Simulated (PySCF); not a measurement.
Changes within a family of molecules, several properties at once.

PySCF, CAM-B3LYP/def2-SVPD, density fitting, gas phase; each molecule at its own PBE0-D3(BJ)/def2-SVP geometry, one conformer. Singlet excitations by full TDDFT with frozen cores, triplets by Tamm–Dancoff TDDFT and ionisation energies by ΔSCF, from the lowest of the holes tried. 

Torsions of the conformers computed, which needn't be the lowest (atom-mapped SMILES):
- `[BH2:1][CH2:2][N:3]([CH3:4])[SiH2:5][N:6]([CH3:7])[CH3:8]`: B1–C2–N3–C4 68°, C2–N3–Si5–N6 -142°, N3–Si5–N6–C7 -141°
- `[CH3:1][N:2]([CH3:3])[SiH2:4][N:5]([CH3:6])[CH2:7][B:8]([F:9])[F:10]`: C1–N2–Si4–N5 51°, N2–Si4–N5–C6 53°, Si4–N5–C7–B8 -98°, N5–C7–B8–F9 17°
- `[H]/[N:9]=[CH:8]/[CH2:7][N:5]([SiH2:4][N:2]([CH3:1])[CH3:3])[CH3:6]`: C1–N2–Si4–N5 52°, N2–Si4–N5–C6 -139°, Si4–N5–C7–C8 103°, N5–C7–C8–N9 132°
- `[CH3:1][CH2:2][N:3]([CH3:4])[SiH2:5][N:6]([CH3:7])[CH3:8]`: C1–C2–N3–C4 -71°, C2–N3–Si5–N6 51°, N3–Si5–N6–C7 51°
- `[CH3:1][N:2]([CH3:3])[SiH2:4][N:5]([CH3:6])[CH2:7][B:8]([Cl:9])[Cl:10]`: C1–N2–Si4–N5 55°, N2–Si4–N5–C6 41°, Si4–N5–C7–B8 -87°, N5–C7–B8–Cl9 -87°
- `[CH2:1]=[CH:2][CH2:3][N:4]([CH3:5])[SiH2:6][N:7]([CH3:8])[CH3:9]`: C1–C2–C3–N4 122°, C2–C3–N4–C5 -67°, C3–N4–Si6–N7 -53°, N4–Si6–N7–C8 138°
- `[CH3:1][N:2]([CH3:3])[SiH2:4][N:5]([CH3:6])[CH2:7][CH2:8][C:9]#[N:10]`: C1–N2–Si4–N5 -139°, N2–Si4–N5–C6 -139°, Si4–N5–C7–C8 98°, N5–C7–C8–C9 179°

The conformers of `CN(C)[SiH2]N(C)CCN` and `CN(C)[SiH2]N(C)CB(O)O` aren't listed.

Reference: `BCN(C)[SiH2]N(C)C`, with HOMO energy -7.50 eV, LUMO energy -0.26 eV, lowest singlet excitation 3.96 eV, lowest triplet excitation 3.71 eV, mean polarisability 107.8 au and vertical ionisation energy 8.03 eV.

Changes against it:

```tsv
molecule	Δ HOMO energy (eV)	Δ LUMO energy (eV)	Δ lowest singlet excitation (eV)	Δ lowest triplet excitation (eV)	Δ mean polarisability (au)	Δ vertical ionisation energy (eV)
CN(C)[SiH2]N(C)CB(Cl)Cl	-0.27	+0.38	+0.73	+0.28	+25.1	+0.19
C=CCN(C)[SiH2]N(C)C	-0.12	+1.49	+1.90	+0.67	+10.4	+0.11
CN(C)[SiH2]N(C)CCN	0.00	+1.42	+1.91	+2.01	+6.1	+0.01
CN(C)[SiH2]N(C)CCC#N	-0.45	+1.13	+2.03	+2.14	+11.3	+0.48
CN(C)[SiH2]N(C)CB(O)O	-0.19	+1.00	+1.81	+1.92	+4.1	+0.18
```

Rows whose labels were lost:

```csv
row,Δ HOMO energy (eV),Δ LUMO energy (eV),Δ lowest singlet excitation (eV),Δ lowest triplet excitation (eV),Δ mean polarisability (au),Δ vertical ionisation energy (eV)
P,-0.23,+1.13,+1.73,+1.66,-2.6,+0.28
Q,-0.06,+1.48,+1.95,+2.07,-1.9,+0.09
R,-0.25,+1.19,+1.26,+0.77,+4.8,+0.27
```

**Question.** Which row belongs to which of `CN(C)[SiH2]N(C)CB(F)F`, `[H]/N=C/CN(C)[SiH2]N(C)C` and `CCN(C)[SiH2]N(C)C`?

**Answer.** P = `CN(C)[SiH2]N(C)CB(F)F`, Q = `CCN(C)[SiH2]N(C)C` and R = `[H]/N=C/CN(C)[SiH2]N(C)C`. P and Q are told apart most clearly by the lowest triplet excitation (+1.66 against +2.07 eV); P and R are told apart most clearly by the lowest triplet excitation (+1.66 against +0.77 eV); Q and R are told apart most clearly by the lowest triplet excitation (+2.07 against +0.77 eV).

**Question.** Fit a straight line for the change of the LUMO energy against that of the lowest singlet excitation over the labelled rows, and test it on P, Q and R.

**Answer.** Over the 5 labelled rows the slope is 0.735 eV/eV, the intercept -0.15 eV, r = 0.89 and the standard error 0.23 eV. P: predicted +1.12, computed +1.13 eV; Q: predicted +1.29, computed +1.48 eV; R: predicted +0.78, computed +1.19 eV. The mean miss is 0.2 eV, against 0.18 eV for guessing the labelled rows' mean: the line is of no use for them.

Timing: 9 timed runs behind this (TDDFT CAM-B3LYP/def2-SVPD; inputs of 23 to 26 atoms) needed 6.6 to 26 min of wall time each (median 9.7 min), on one thread of various Arm Neoverse processors. The hosts were shared, so the times are rough.
